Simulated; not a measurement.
`F[B](F)[AlH2]` + `C[SeH]` → `C[Se]B(F)F` + `[AlH3]` at 298.15 K and 1 bar (cleavage of the B–Al bond).

Computed with an electronic-structure code on PBE0-D4/def2-TZVP structures; ΔE is electronic, products minus reactants. CBS: MP2 limit from def2 TZ/QZ plus the TZ coupled-cluster correction, frozen cores. This one scheme is used for every species. For Se outer-core shells are correlated without core-valence functions, which leaves a few kJ/mol of doubt a bond. Scalar relativity is left out up to krypton. One conformer a species, not always the lowest.

| species | CCSD(T)/CBS energy (Eh) | H − E (kJ/mol) | S (J/(mol·K)) |
| --- | --- | --- | --- |
| `F[B](F)[AlH2]` | -467.68048 | 75.9 | 310.2 |
| `C[SeH]` | -2441.15625 | 129.5 | 267.5 |
| `C[Se]B(F)F` | -2665.08866 | 144.8 | 345.9 |
| `[AlH3]` | -243.78045 | 58.9 | 207.5 |

H − E and S are ideal-gas, rigid-rotor, harmonic terms from PBE0-D4/def2-TZVP, for one conformer and one mirror image of each species. 1 Eh = 2625.50 kJ/mol, R = 8.31446 J/(mol·K).

Task: By hand: ΔE, ΔH, ΔS and ΔG.

Result: ΔE = (-2665.08866) + (-243.78045) − (-467.68048) − (-2441.15625) = -0.03238 Eh = -85.0 kJ/mol. Δ(H − E) = 144.8 + 58.9 − 75.9 − 129.5 = -1.7, so ΔH = -86.7 kJ/mol. ΔS = 345.9 + 207.5 − 310.2 − 267.5 = -24.3 J/(mol·K). ΔG = -86.7 − 298.15 × (-24.3)/1000 = -79.5 kJ/mol.

Task: By hand: the equilibrium constant, and the temperature at which ΔG would vanish if ΔH and ΔS stayed fixed.

Result: log₁₀ K = −ΔG/(RT ln 10) = 13.9. ΔG = 0 at ΔH/ΔS = 3568 K, far beyond where these terms or the molecules hold.

ΔH outweighs TΔS. A doubt of 5 kJ/mol in ΔE shifts log₁₀ K by 0.9 here. Other conformers and mirror images would add mixing entropy, several J/(mol·K) or more a flexible species. These are equilibria of isolated gas molecules and say nothing of rates. Largest T1 diagnostic: 0.014 (customary marks: 0.02 for closed shells, 0.045 for open ones).

Wall times of runs on species here (4 to 8 atoms): PBE0-D4/def2-TZVP relaxation (4 runs), 1.1 to 24 s each; PBE0-D4/def2-TZVP vibrational analysis (4 runs), 6 s to 1.8 min each. They ran on 2 to 4 threads of Arm Neoverse V1 (where recorded). Some hosts were shared, so the times are rough. The program was a development build.
